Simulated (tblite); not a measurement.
Compound: C4H7ClSi.
Atom-mapped SMILES: `[Cl:1][C@H:2]1[CH:3]=[CH:4][CH2:5][SiH2:6]1` (hydrogens: H7 on C2; H8 on C3; H9 on C4; H10, H11 on C5; H12, H13 on Si6)

Computed with GFN2-xTB (tblite), gas phase: L-BFGS steps from a force-field or distance-geometry start until the largest atomic force falls under 0.01 eV/Å.

The end geometry, which sets the zero of energy:
```
atom  x, y, z in Å
Cl1    -1.9326   -0.4716    1.8622
C2     -1.3071   -0.2903    0.1739
C3     -0.8196    1.1063   -0.0010
C4      0.4782    1.3000   -0.1751
C5      1.4000    0.1187   -0.2236
Si6     0.2430   -1.3935   -0.0953
H7     -2.1685   -0.5037   -0.4582
H8     -1.5332    1.9146    0.0575
H9      0.9023    2.2870   -0.2906
H10     1.9852    0.1406   -1.1441
H11     2.1205    0.1838    0.5938
H12     0.4983   -2.2678    1.0433
H13     0.1293   -2.1237   -1.3605
```

**Question.** These geometries come from the run, each turned onto the end geometry. Order them by energy, lowest first.
A.
```
atom  x, y, z in Å
Cl1    -1.4628   -0.3700    2.0410
C2     -1.2874   -0.2880    0.2284
C3     -0.8507    1.0900   -0.1378
C4      0.4560    1.2984   -0.2749
C5      1.3822    0.1280   -0.0947
Si6     0.2196   -1.3857   -0.1973
H7     -2.2689   -0.5663   -0.1490
H8     -1.5901    1.8765   -0.2088
H9      0.8741    2.2709   -0.5085
H10     2.1898    0.1289   -0.8276
H11     1.8474    0.1810    0.8921
H12     0.3787   -2.4578    0.7781
H13     0.1079   -1.9055   -1.5590
```
B.
```
atom  x, y, z in Å
Cl1    -1.8756   -0.4452    1.8903
C2     -1.3101   -0.2884    0.1767
C3     -0.8256    1.1059   -0.0188
C4      0.4749    1.2993   -0.1775
C5      1.3957    0.1173   -0.2060
Si6     0.2375   -1.3944   -0.1135
H7     -2.1986   -0.5005   -0.4153
H8     -1.5473    1.9083    0.0150
H9      0.9015    2.2837   -0.2975
H10     1.9901    0.1409   -1.1190
H11     2.1018    0.1678    0.6239
H12     0.4839   -2.2816    1.0152
H13     0.1675   -2.1126   -1.3912
```
C.
```
atom  x, y, z in Å
Cl1    -1.3122   -0.3016    2.1089
C2     -1.2667   -0.2875    0.2958
C3     -0.8591    1.0666   -0.1702
C4      0.4435    1.2655   -0.3213
C5      1.3671    0.1223   -0.0175
Si6     0.2128   -1.3901   -0.2324
H7     -2.2702   -0.5474   -0.0258
H8     -1.5981    1.8337   -0.3517
H9      0.8585    2.2063   -0.6501
H10     2.2568    0.1460   -0.6465
H11     1.7051    0.2112    1.0200
H12     0.4105   -2.5589    0.6173
H13     0.0479   -1.7656   -1.6443
```
D.
```
atom  x, y, z in Å
Cl1    -1.6897   -0.4112    1.9597
C2     -1.3047   -0.2954    0.1864
C3     -0.8345    1.0929   -0.0715
C4      0.4684    1.2956   -0.2115
C5      1.3890    0.1158   -0.1676
Si6     0.2230   -1.4012   -0.1591
H7     -2.2431   -0.5220   -0.3135
H8     -1.5533    1.8971   -0.0668
H9      0.8834    2.2814   -0.3652
H10     2.0753    0.1468   -1.0101
H11     2.0034    0.1855    0.7277
H12     0.4155   -2.3369    0.9399
H13     0.1629   -2.0479   -1.4661
```
E.
```
atom  x, y, z in Å
Cl1    -1.2402   -0.2110    2.1405
C2     -1.2670   -0.2957    0.3345
C3     -0.8461    1.0428   -0.1700
C4      0.4459    1.2421   -0.3418
C5      1.3452    0.0995    0.0133
Si6     0.1860   -1.3621   -0.2642
H7     -2.2447   -0.6152   -0.0146
H8     -1.5854    1.7953   -0.3678
H9      0.8433    2.1790   -0.7079
H10     2.2504    0.0536   -0.5837
H11     1.5535    0.1555    1.0839
H12     0.4799   -2.5008    0.5630
H13     0.0751   -1.5827   -1.7029
```

**Answer.** B (0.004 eV), D (0.014 eV), A (0.038 eV), C (0.071 eV), E (0.197 eV).

In the order of the answer:

```csv
step,E above end (eV),largest force (eV/Å),rms force component (eV/Å),rms distance from end (Å),rms bond change (Å),bond most changed (Å)
41,0.004,0.07,0.029,0.036,0.001,C2–Si6 +0.003
35,0.014,0.22,0.068,0.134,0.004,Cl1–C2 +0.009
26,0.038,0.20,0.070,0.287,0.005,Cl1–C2 +0.013
18,0.071,0.13,0.050,0.420,0.003,C5–Si6 +0.006
3,0.197,0.61,0.215,0.486,0.011,C5–Si6 -0.022
```

What follows is the cost of the whole relaxation. On an Intel Xeon at 2.50 GHz with one thread, shared host with 64 logical CPUs at a one-minute load of 53, this took 1.1 s wall.
